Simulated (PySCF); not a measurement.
How methods differ on the ionisation energy of Pa(51+)

Pa(51+) [Kr] 4d4 (5D) → Pa(52+) [Kr] 4d3 (4F), as a difference of total energies. Calculation: PySCF 2.14, in an even-tempered Gaussian basis (18 s from 6.9 bohr⁻², ratio 2.5; 14 p from 9 bohr⁻², ratio 2.5; 8 d from 9 bohr⁻², ratio 2.5; 4 f from 38 bohr⁻², ratio 2.7; 3 g from 57 bohr⁻², ratio 2.7); scalar relativity by spin-free X2C-1e. Correlated levels: outer shells: [Ar] 3d10 frozen; virtual orbitals above 40 to 60 times the deepest correlated orbital energy dropped. The calculations carry no spin-orbit coupling.

```
                method  ionisation energy (eV)
                   UHF                  2941.2
                   LDA                  2942.4
                   PBE                  2942.2
                  PBE0                  2942.5
                r2SCAN                  2942.2
    MP2 (outer shells)                  2941.3
SCS-MP2 (outer shells)                  2941.0
```

Spin-orbit coupling is strong in these open shells (close to jj coupling). The scalar numbers leave it out and a first-order estimate fails, so it can dominate the gap to the real levels.

Breit and QED terms and the two-electron picture change are absent.

For comparison: 2968 ± 4 eV (theoretical estimate listed by NIST; NIST Atomic Spectra Database, ionization energies).
